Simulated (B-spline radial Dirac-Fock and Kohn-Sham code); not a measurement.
# Form factor and incoherent scattering function of Pu⁴²⁺

System: the Pu⁴²⁺ ion, [Kr] 4d10 4f6.

Level of theory: Dirac-Fock densities; a radial atomic solver. f₀ is the Fourier transform of the spherical electron density, S the Waller-Hartree incoherent function, and s = sin θ/λ. The electron scattering factor follows from the Mott-Bethe formula f_e = 0.023934 Å⁻¹·(Z − f₀)/s².

| s (Å⁻¹) | f₀ | S | f_e (Å) |
| --- | --- | --- | --- |
| 0 | 52.000 | 0.000 | – |
| 0.05 | 51.943 | 0.042 | 402.638 |
| 0.1 | 51.772 | 0.169 | 101.068 |
| 0.15 | 51.490 | 0.379 | 45.220 |
| 0.2 | 51.098 | 0.668 | 25.671 |
| 0.25 | 50.600 | 1.033 | 16.620 |
| 0.3 | 50.002 | 1.469 | 11.700 |
| 0.35 | 49.309 | 1.970 | 8.732 |
| 0.4 | 48.528 | 2.530 | 6.802 |
| 0.45 | 47.665 | 3.142 | 5.476 |
| 0.5 | 46.728 | 3.801 | 4.526 |
| 0.6 | 44.666 | 5.225 | 3.280 |
| 0.7 | 42.410 | 6.749 | 2.520 |
| 0.8 | 40.030 | 8.323 | 2.018 |
| 0.9 | 37.594 | 9.906 | 1.667 |
| 1 | 35.163 | 11.468 | 1.408 |
| 1.1 | 32.793 | 12.987 | 1.211 |
| 1.2 | 30.527 | 14.451 | 1.055 |
| 1.4 | 26.435 | 17.196 | 0.825 |
| 1.6 | 23.039 | 19.707 | 0.663 |
| 1.8 | 20.351 | 22.018 | 0.544 |
| 2 | 18.287 | 24.155 | 0.453 |
| 2.5 | 14.967 | 28.795 | 0.303 |
| 3 | 12.817 | 32.466 | 0.216 |
| 3.5 | 10.933 | 35.304 | 0.162 |
| 4 | 9.203 | 37.536 | 0.127 |
| 5 | 6.636 | 40.869 | 0.084 |
| 6 | 5.294 | 43.279 | 0.059 |

f₀ starts at the number of electrons, 52, and has fallen to half at s ≈ 1.43 Å⁻¹. The sum of ⟨r²⟩ over the electrons is 3.101 bohr². For an ion f_e diverges as s goes to zero, because of the net charge.

Values without a named source are computed, but for edge energies of neutral atoms, which are taken from tables.
